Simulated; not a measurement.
Relaxation of C2H9BFNO (15 atoms, charge 0, multiplicity 1), to a largest force component of 0.03 eV/Å in at most 50 steps.

These are results of RKS PBE0-D4/def2-SVP, not measurements.

```xyz
15
Properties=species:S:1:pos:R:3
B 0.176 0.169 0.102
C 0.039 0.311 1.682
H -0.937 -0.041 2.050
H 0.839 -0.224 2.220
H 0.120 1.372 1.974
N 1.373 0.423 -0.577
H 1.460 0.337 -1.580
H 2.247 0.575 -0.092
F -0.933 -0.044 -0.640
O 0.147 -2.397 0.590
C -0.874 -3.039 -0.133
H -0.739 -4.135 -0.111
H -1.882 -2.814 0.254
H -0.847 -2.707 -1.184
H -0.235 -1.964 1.381
```

**Question.** Where does it end, and by what steps?

**Answer.** It converged. The force dipped under the threshold on the way, but the program's further checks kept it going. After 25 steps the energy has fallen by 0.096 eV; H13 moved furthest, 0.85 Å.

| step | energy less start (eV) | largest force component (eV/Å) | accepted |
| --- | --- | --- | --- |
| 0 | 0.0000 | 0.746 | yes |
| 1 | -0.0293 | 0.310 | yes |
| 2 | -0.0374 | 0.208 | yes |
| 3 | -0.0428 | 0.116 | yes |
| 4 | -0.0499 | 0.272 | yes |
| 5 | -0.0554 | 0.665 | yes |
| 6 | -0.0781 | 0.148 | yes |
| 7 | -0.0797 | 0.159 | yes |
| 8 | -0.0857 | 0.191 | yes |
| 9 | -0.0876 | 0.175 | yes |
| 10 | -0.0889 | 0.151 | yes |
| 11 | -0.0899 | 0.139 | yes |
| 12 | -0.0913 | 0.080 | yes |
| 13 | -0.0924 | 0.042 | yes |
| 14 | -0.0931 | 0.056 | yes |
| 15 | -0.0935 | 0.109 | yes |
| 16 | -0.0940 | 0.078 | yes |
| 17 | -0.0945 | 0.029 | yes |
| 18 | -0.0945 | 0.115 | yes |
| 19 | -0.0951 | 0.025 | yes |
| 20 | -0.0953 | 0.018 | yes |
| 21 | -0.0890 | 0.341 | no |
| 22 | -0.0956 | 0.035 | yes |
| 23 | -0.0957 | 0.097 | yes |
| 24 | -0.0961 | 0.032 | yes |
| 25 | -0.0964 | 0.012 | yes |

```xyz
15
Properties=species:S:1:pos:R:3
B 0.141 0.252 0.198
C 0.105 0.409 1.766
H -0.667 -0.230 2.222
H 1.071 0.193 2.247
H -0.167 1.447 2.023
N 1.291 0.436 -0.577
H 1.281 0.329 -1.582
H 2.212 0.531 -0.176
F -1.026 0.064 -0.459
O 0.162 -2.548 0.567
C -0.859 -3.070 -0.243
H -1.294 -4.000 0.170
H -1.671 -2.344 -0.425
H -0.412 -3.317 -1.217
H -0.214 -2.330 1.425
```

Whether the end is a true minimum wasn't checked by a vibrational analysis.

The run took 54 s on 4 threads of Arm Neoverse V2 (shared host), peak memory 0.34 GiB.
